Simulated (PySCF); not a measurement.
CH8GeOSi, SMILES C[SiH2][O][GeH3]. Heavy atoms are numbered as in [SiH2:1]([CH3:2])[O:3][GeH3:4]. Hydrogens are named by the atom that carries them.

Geometry: TPSSh-D3(BJ)/def2-SVP. This is a generated structure with no PubChem entry under its InChIKey; it may be hypothetical. Other conformers were not sampled.

The numbers are results of PySCF with r2SCAN/def2-TZVP, not measurements.

ESP charges are fitted to the potential on shells at 1.4 to 2.0 van der Waals radii. Atomic charges (e), one atom of each kind:

```
atom        meta-Löwdin    IAO  Mulliken  Löwdin  ESP fit
----------  -----------  -----  --------  ------  -------
Si1 (SiH2)         0.89   1.04      0.46       …     0.72
C2 (CH3)          -0.62  -0.75     -0.47   -0.46    -0.76
O3                -0.81  -0.85     -0.51       …    -0.39
Ge4 (GeH3)         0.61   0.72      0.29       …     0.26
H on Si1          -0.14  -0.17     -0.07   -0.05    -0.16
H on C2            0.13   0.16      0.13    0.13     0.19
H on Ge4          -0.06  -0.09      0.00   -0.06    -0.02
```

Problem. Some entries are withheld; supply them. (The exact figures need the calculation; the answer reports its results.)

Solution. 
- Si1 (SiH2), Löwdin: 0.15
- O3, Löwdin: -0.13
- Ge4 (GeH3), Löwdin: 0.35
